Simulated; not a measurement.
A set of 12 reactions (substitution), with CCSD(T)/CBS values in kJ/mol:

```csv
reaction,ΔE
`[CH3][InH2]` + `C[SiH](O)[SiH3]` → `CO[SiH](C)[SiH3]` + `[InH3]`,81.7
`C[O][Al]([Cl])[Cl]` + `[NH]=[Ta]([F])([F])[F]` → `C[N]=[Ta]([F])([F])[F]` + `[OH][Al]([Cl])[Cl]`,-46.7
`CNC([SiH3])S` + `BC(=C)S` → `BC(=C)SC` + `NC([SiH3])S`,-20.5
`C=C(Cl)C(C)O` + `[OH][AlH2]` → `CC(O)[O][AlH2]` + `C=CCl`,27.3
`F[CH]([GeH3])CCl` + CH₃OH → `COC(F)CCl` + GeH₄,-4.7
`N#CCC(F)(F)F` + H₂Se → `FC(F)(F)[SeH]` + `CC#N`,25.0
`C/C=C(\N)O` + `S[Si]S` → `CS[Si]S` + `C=C(N)O`,5.9
`S[CH2][ZnH]` + `O[SiH3]` → `[SiH3]O[CH2][ZnH]` + H₂S,58.5
`C=C[SiH](Cl)C=C` + `[NH2][GeH3]` → `C=C[NH][GeH3]` + `C=C[SiH2]Cl`,46.5
`NCB(O)Cl` + `SS` → `NCSS` + `OBCl`,7.7
`FC(F)(Cl)C(F)(F)Cl` + HBr → `FC(F)(Cl)Br` + `FC(F)Cl`,31.5
`[CH3][SbH2]` + `OB(F)Br` → `COB(F)Br` + `[SbH3]`,72.8
```

Gas-phase electronic energies from the program, PBE0-D4/def2-TZVP geometries. CCSD(T)/CBS adds triple-zeta CCSD(T) − MP2 to the extrapolated MP2 energy (def2 sets, frozen cores). This one scheme is used for every species. Functionals use def2-TZVPP. B3LYP here is the variant with VWN-RPA as its local correlation; programs differ in this. Elements past krypton have def2 core potentials. For Br, Ge, In, Sb, Se, Ta outer-core shells are correlated without core-valence functions, which leaves a few kJ/mol of doubt a bond. Scalar relativity is left out up to krypton. Each species was taken in one conformer, which may not be the lowest.

**Question.** Give the mean, mean absolute and largest difference (level minus CCSD(T)/CBS, kJ/mol) for: PBE-D4, r2SCAN-D4, B3LYP-D4, ωB97X-V, ωB97M-V, PBE, r2SCAN, PBE0, B3LYP, SCS-MP2/def2-TZVPP, HF/def2-QZVPP, MP2/def2-QZVPP, HF/CBS(def2), CCSD/CBS(def2). (Best estimate.)

**Answer.** The calculation gave: 
```json
{"level": "PBE-D4", "mean": "-6.9", "mean absolute": "6.9", "largest": "-13.1"}
{"level": "r2SCAN-D4", "mean": "-5.2", "mean absolute": "5.4", "largest": "-10.2"}
{"level": "B3LYP-D4", "mean": "-6.6", "mean absolute": "7.4", "largest": "-13.9"}
{"level": "ωB97X-V", "mean": "-4.5", "mean absolute": "6.4", "largest": "-13.9"}
{"level": "ωB97M-V", "mean": "-2.9", "mean absolute": "4.6", "largest": "-9.1"}
{"level": "PBE", "mean": "-7.4", "mean absolute": "7.4", "largest": "-16.8"}
{"level": "r2SCAN", "mean": "-5.4", "mean absolute": "5.6", "largest": "-11.2"}
{"level": "PBE0", "mean": "-5.0", "mean absolute": "5.0", "largest": "-12.9"}
{"level": "B3LYP", "mean": "-7.4", "mean absolute": "8.1", "largest": "-15.6"}
{"level": "SCS-MP2/def2-TZVPP", "mean": "-1.9", "mean absolute": "2.4", "largest": "-4.2"}
{"level": "HF/def2-QZVPP", "mean": "-5.8", "mean absolute": "11.6", "largest": "-22.5"}
{"level": "MP2/def2-QZVPP", "mean": "0.7", "mean absolute": "4.5", "largest": "-10.0"}
{"level": "HF/CBS(def2)", "mean": "-5.8", "mean absolute": "11.6", "largest": "-22.5"}
{"level": "CCSD/CBS(def2)", "mean": "0.3", "mean absolute": "1.4", "largest": "3.9"}
```

The largest T1 diagnostic in the set is 0.019, for `[NH]=[Ta]([F])([F])[F]` (customary mark 0.02).

CCSD(T)/CBS is a level of theory with its own doubt, and the functionals carry their triple-zeta basis error, so these figures describe this set and don't rank the functionals.

Wall times of runs on species here (2 to 15 atoms): PBE-D4/def2-TZVPP single point (48 runs), 0.2 to 12 s each on 2 to 4 threads, plus one NVIDIA H100 GPU for 3 of the runs; B3LYP-D4/def2-TZVPP single point (48 runs), 0.25 to 13 s each on 2 to 4 threads, plus one NVIDIA H100 GPU for 3 of the runs; B97M-V/def2-TZVPP single point (38 runs), 0.55 to 75 s each on 2 to 4 threads; MP2/def2-QZVPP single point (32 runs), 4.3 to 42 s each on 2 to 4 threads, plus one NVIDIA H100 GPU for 6 of the runs; CCSD(T)/def2-TZVPP single point (46 runs), 0.3 s to 16 min each on 2 to 4 threads, plus one NVIDIA H100 GPU for 7 of the runs; PBE0-D4/def2-TZVP vibrational analysis (38 runs), 2.9 s to 3.6 min each on 2 to 4 threads, plus one NVIDIA H100 GPU for 2 of the runs. They ran on various AMD EPYC, Arm Neoverse and Intel Xeon processors (where recorded). Some hosts and some GPUs were shared with other jobs. The program was a development build.
